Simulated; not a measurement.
The gradient vanishes at this geometry of Mo3S2 (point group C∞v).

```xyz
5

S      0.0000     0.0000    -4.3168
Mo     0.0000     0.0000    -2.0992
Mo     0.0000     0.0000    -0.1900
S      0.0000     0.0000     2.2645
Mo     0.0000     0.0000     4.3416
```
Charge 0, spin multiplicity 1.

Q: A frequency calculation with B3LYP (VWN5)-D3(BJ)/def2-TZVP with def2 ECPs, restricted follows. What does it show?

A: Saddle of order 2, 41i, 41i cm⁻¹. Vibrational wavenumbers (cm⁻¹): 41i, 41i, 25, 25, 136, 154 (the lowest ones). The lowest imaginary mode moves mainly S1, S4. Stepping along it and relaxing lowers the energy by 88.5 kcal/mol: the atoms rearrange to a network that is planar, 5 bonds (3 Mo with 2 neighbours, 2 S with 2 neighbours), and the point group is then C2v (minimum). The finite-difference Hessian keeps the D3 coordination weights fixed. Another start of this set ends 52.1 kcal/mol lower than the final point (three-dimensional, 8 bonds (1 Mo with 3 neighbours, 2 Mo with 4 neighbours, 1 S with 2 neighbours, 1 S with 3 neighbours); Cs). Spin–orbit coupling is left out, which matters for heavy atoms. The multiplicity was held at 1; other spin states were not compared, and one may lie lower.
